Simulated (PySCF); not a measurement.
**Si sites compared**

Gas-phase molecules, one conformer each, optimised by PBE0-D3(BJ)/def2-SVP. No frequency run checks that these structures are minima. Shifts by GIAO PBE0/pcSseg-1 or PBE0/pcSseg-2 against computed TMS. Core levels by delta-SCF with SCAN, pcX-2 on the ionised atom and pcseg-1 elsewhere, spin-free X2C (2p3/2 is the spin-free 2p value less a third of a first-order spin-orbit splitting); from the vacuum level. Excitations by CAM-B3LYP/def2-SVPD.

Question: Order these by the lowest singlet (eV), lowest first.
A. C[SiH](C)C (Si bonded to 3 C + 1 H)
B. C[SiH](N[SiH3])N[SiH3] (Si bonded to 1 C + 2 N + 1 H)
C. [SiH3]N[SiH](N[SiH3])N[SiH3] (Si bonded to 3 N + 1 H)
D. C[SiH](C)N[SiH3] (Si bonded to 2 C + 1 N + 1 H)

Answer: D (6.32), B (6.36), C (6.58), A (8.23).

Question: Give the other values.

Answer: 
```tsv
structure (SMILES)	Si bonded to	shift of Si (ppm)	core level of Si (eV)	lowest singlet (eV)
[SiH3]N[SiH](N[SiH3])N[SiH3]	3 N + 1 H	-33.2	107.13	6.58
C[SiH](N[SiH3])N[SiH3]	1 C + 2 N + 1 H	-11.6	106.77	6.36
C[SiH](C)C	3 C + 1 H	-16.4	106.02	8.23
C[SiH](C)N[SiH3]	2 C + 1 N + 1 H	-8.1	106.43	6.32
```

Timing: 12 timed runs behind this (inputs of 14 to 20 atoms) needed 7.8 s to 8.8 min of wall time each (median 31 s), on one thread of various AMD EPYC, Arm Neoverse and Intel Xeon processors. The hosts were shared, so the times are rough.
